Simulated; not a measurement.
Program: an electronic-structure code. Geometries: PBE0-D4/def2-TZVP. ΔE: electronic, gas phase. CBS: MP2 limit from def2 TZ/QZ plus the TZ coupled-cluster correction, frozen cores. This one scheme is used for every species. Functionals use def2-TZVPP.

Consider the formal exchange of groups at the Si–Si bond: `F[SiH2][SiH3]` + `C[SiH](F)[SiH3]` → `C[Si](F)([SiH3])[SiH3]` + `F[SiH3]`.

`F[SiH2][SiH3]`:

Cartesian coordinates in Å:
```
F -2.252 0.165 -0.213
Si -0.801 0.835 -0.042
Si 0.840 -0.834 0.046
H -0.585 1.744 -1.198
H -0.820 1.640 1.207
H 0.611 -1.736 1.206
H 2.166 -0.175 0.199
H 0.841 -1.637 -1.205
```

`C[SiH](F)[SiH3]`:

Cartesian coordinates in Å:
```
C -1.621 -0.281 0.549
Si -0.364 0.257 -0.712
F -0.621 1.807 -1.067
Si 1.838 0.029 0.063
H -1.517 0.282 1.479
H -1.491 -1.343 0.777
H -2.635 -0.136 0.169
H -0.548 -0.509 -1.976
H 2.039 0.811 1.314
H 2.819 0.489 -0.955
H 2.100 -1.407 0.360
```

`C[Si](F)([SiH3])[SiH3]`:

Cartesian coordinates in Å:
```
C -0.830 -0.819 -1.548
Si -0.549 -0.144 0.170
F -1.908 -0.356 1.020
Si -0.080 2.157 0.106
Si 1.181 -1.300 1.259
H 0.071 -0.693 -2.154
H -1.070 -1.885 -1.513
H -1.650 -0.296 -2.044
H -1.168 2.911 -0.575
H 0.100 2.704 1.478
H 1.184 2.363 -0.654
H 0.897 -2.760 1.325
H 1.381 -0.784 2.640
H 2.442 -1.098 0.492
```

`F[SiH3]`:

```xyz
5

F     1.456    0.556   -0.043
Si   -0.038   -0.014    0.001
H    -0.010   -1.428   -0.444
H    -0.875    0.802   -0.909
H    -0.533    0.084    1.394
```

Problem. Is it downhill or uphill in electronic energy at CCSD(T)/CBS, and by how much? (Best estimate.)

Solution. The calculation gave: Downhill: ΔE = -4.4 kJ/mol.

Problem. What do these levels give: PBE0-D4, PBE, PBE0, HF/def2-TZVPP, CCSD/def2-TZVPP, CCSD(T)/def2-TZVPP? (An estimate is asked.)

Solution. The calculation gave: PBE0-D4 -4.2, PBE -0.7, PBE0 -0.6, HF/def2-TZVPP 1.9, CCSD/def2-TZVPP -3.1, CCSD(T)/def2-TZVPP -4.6 kJ/mol.

Largest T1 diagnostic among the species: 0.013.

The D4 term adds −5.8 kJ/mol with B3LYP and −3.6 kJ/mol with PBE0; it sums over pairs of atoms, weighted by their polarisabilities, and B3LYP, whose exchange is more repulsive, gets the larger term. In def2-TZVPP, CCSD(T) changes the Hartree–Fock value by −6.5 kJ/mol (the triples alone add −1.6 kJ/mol) and MP2 changes it by −8.6 kJ/mol.

B3LYP here is the variant with VWN-RPA as its local correlation; programs differ in this.

Wall-clock times of runs on species here (5 to 14 atoms): PBE0-D4/def2-TZVPP single point (4 runs), 0.55 to 3.1 s each on 2 to 4 threads, plus one NVIDIA H100 GPU for one of the runs; CCSD(T)/def2-TZVPP single point (4 runs), 1.4 to 58 s each on 2 to 4 threads, plus one NVIDIA H100 GPU for one of the runs; PBE0-D4/def2-TZVP relaxation (4 runs), 2.8 to 16 s each on 2 to 4 threads, plus one NVIDIA H100 GPU for one of the runs; PBE0-D4/def2-TZVP vibrational analysis (3 runs), 7.5 s to 1.7 min each on 2 to 4 threads. They ran on AMD EPYC 7R13 or Intel Xeon Platinum 8488C (where recorded). Some hosts and some GPUs were shared, and the program was a development build.
